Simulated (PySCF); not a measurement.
## Working out the ionisation energy of At²⁺

At²⁺ [Xe] 4f14 5d10 6s2 6p3 (4S) → At³⁺ [Xe] 4f14 5d10 6s2 6p2 (3P). Computed with PySCF 2.14 in def2-TZVPPD with the def2 core potential (60 electrons) (7s6p4d2f, 59 functions), with scalar relativity through the core potential. Frozen: 5s2 5p6 5d10. Energies in hartree (1 hartree = 27.21139 eV):

```
            part  At²⁺ (lower)  At³⁺ (upper)
             UHF   -260.418932   -259.381172
CCSD correlation     -0.063335     -0.049756
             (T)     -0.001354     -0.000733
```

**Question.** What does Hartree-Fock give?

**Answer.** (-259.381172) − (-260.418932) = 1.037760 hartree = 28.239 eV.

**Question.** What do CCSD and CCSD(T) give?

**Answer.** The CCSD correlation energies differ by 0.013579 hartree = 0.370 eV and the triples by 0.000621 hartree = 0.017 eV, so CCSD gives 28.609 eV and CCSD(T) 28.626 eV.

Reference: 26.58 ± 0.05 eV (semi-empirical (NIST evaluation); NIST Atomic Spectra Database, ionization energies), between the lowest levels; spin-orbit coupling is absent from the calculation.

What remains against the reference includes basis incompleteness, the frozen core and higher excitations.
